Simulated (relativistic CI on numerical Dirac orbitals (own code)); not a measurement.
## Sensitivity of the levels of No LXXI to α and to the nuclear radius

These numbers are calculated, not measured: Dirac-Coulomb-Breit CI, KLI orbitals optimised for each configuration, derivatives by finite differences, unscaled Slater integrals, QED left out (own radial code, finite nucleus).

CI space (outside the closed core [Ar] 3d10): 4s2 4p2, 4s2 4p 4d, 4s 4p3, 4s2 4d2, 4p4, 4s2 4p 4f, 4s 4p2 4d, 4s2 4f2. Levels of other configurations are missing.

With x = (α/α₀)² − 1 an excitation energy changes as ω = ω₀ + qx; K = 2q/ω₀ is the relative enhancement. Terms are leading LS components, so labels can repeat. The field-shift factor is F = δν/δ⟨r²⟩ for the transition from the lowest level.

Lowest level 4s2 4p2 3P_0.

```tsv
Level	ω₀ (cm⁻¹)	q (cm⁻¹)	F (GHz/fm²)
4s2 4p2 3P_1	4405686	6.865e+06	-6630
4s2 4p2 1D_2	4458253	6.855e+06	-6630
4s 4p3 3P°_2	5897768	7.325e+06	-40600
4s 4p3 1P°_1	6087848	7.292e+06	-38600
4s2 4p 4d 3F°_2	6492254	7.02e+06	-6500
4s2 4p 4d 3D°_1	6761248	7.054e+06	-8700
4s2 4p 4d 3P°_2	7490307	7.949e+06	-6670
4s2 4p 4d 3F°_3	7504923	7.957e+06	-6330
4s 4p2 4d 3D_1	7981940	7.503e+06	-40800
4s 4p2 4d 3D_2	8036981	7.512e+06	-40800
4s2 4p2 3P_2	8906393	1.371e+07	-13500
4s 4p2 4d 3D_3	8940949	8.427e+06	-40200
4s2 4p2 1S_0	9025685	1.374e+07	-13500
```

At this charge energies of transitions that change n are usually good to better than 1 %, and those within a shell (Δn = 0) to a few per cent.

**Question.** Which transition from the lowest level has the largest |K|?

**Answer.** 4s2 4p2 3P_1 at 4405686 cm⁻¹, K = 3.12.
